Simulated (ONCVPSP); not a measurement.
mendelevium ONCV: all-electron and pseudo phase curves

* Element: mendelevium (Md)
* Generator: ONCVPSP 4.0.1
* Type: optimised norm-conserving Vanderbilt (ONCV)
* Functional: PBE
* Relativity: scalar-relativistic
* Frozen core: [Xe] 4f14 5d10
* Valence charge: 23
* Reference configuration: 5f12 6s2 6p6 6d1 7s2
* Partial waves: 6s+7s: rc 1.85 bohr, ncon 3, nbas 6, qcut 5.2 1/bohr, 2 projectors; 6p: rc 1.50 bohr, ncon 4, nbas 9, qcut 5.6 1/bohr, 3 projectors, debl 0.8 Ha; 6d: rc 4.00 bohr, ncon 4, nbas 9, qcut 4.1 1/bohr, 3 projectors, debl 1.4 Ha; 5f: rc 1.40 bohr, ncon 4, nbas 8, qcut 13.6 1/bohr, 2 projectors, debl 2.2 Ha
* Local potential: polynomial inside 1.25 bohr (lpopt 5, dvloc0 2 Ha)
* Core correction: none

In the p channel the program set the typed energies aside and used -1.056, 0.250, 1.050 Ha.

The phase is arctan(r·R′/R) of the radial function R(r), unwrapped; energies in Ha, scanned from -4 to 5 Ha. A pole is an energy at which the radial function vanishes at the test radius. The pseudo phase is shifted by a multiple of π to meet the all-electron one at the reference energy, and phase errors are pseudo minus all-electron; the curves can meet again beyond the range given. Levels narrower than the energy grid can be missing from the lists of poles.

Question: For each channel, where are the poles, and over which energies does the pseudopotential scatter like the atom?

Answer:

| channel | radius (bohr) | reference energy (Ha) | poles, all-electron | poles, pseudo | unbroken range about the reference energy with phases within 0.05 rad | phase error 1 Ha above the reference energy (rad) |
| --- | --- | --- | --- | --- | --- | --- |
| s | 1.87 | -0.18 | -1.99 | -1.99 | the whole range | +0.009 |
| p | 1.52 | -1.06 | 2.27 | 2.27 | the whole range | +0.000 |
| d | 4.05 | -0.06 | 0.07, 1.34, 3.50 | 0.07, 1.34, 3.19, 3.59 | below 3.2 | -0.000 |
| f | 1.42 | -0.38 | 0.55 | 0.55 | the whole range | +0.000 |

Note: ghosts flagged at negative energy: p at -1297.6 eV; GHOST(+) flagged for s at 2.32 eV, d at 87.7 eV. A true bound ghost makes a file unfit for plane-wave use.

Phases in the f channel:

| E (Ha) | all-electron | pseudo |
| --- | --- | --- |
| -3.98 | 1.225 | 1.225 |
| -3.50 | 1.187 | 1.187 |
| -3.02 | 1.133 | 1.133 |
| -2.54 | 1.049 | 1.050 |
| -2.06 | 0.903 | 0.903 |
| -1.58 | 0.589 | 0.589 |
| -1.10 | -0.165 | -0.165 |
| -0.62 | -0.988 | -0.988 |
| -0.14 | -1.349 | -1.349 |
| 0.34 | -1.520 | -1.520 |
| 0.82 | -1.626 | -1.626 |
| 1.30 | -1.707 | -1.707 |
| 1.78 | -1.782 | -1.782 |
| 2.26 | -1.861 | -1.861 |
| 2.74 | -1.960 | -1.960 |
| 3.22 | -2.097 | -2.097 |
| 3.70 | -2.314 | -2.313 |
| 4.18 | -2.685 | -2.682 |
| 4.66 | -3.241 | -3.235 |

Time and hardware: the ONCVPSP run behind this took 7 s on one thread (processor not recorded).
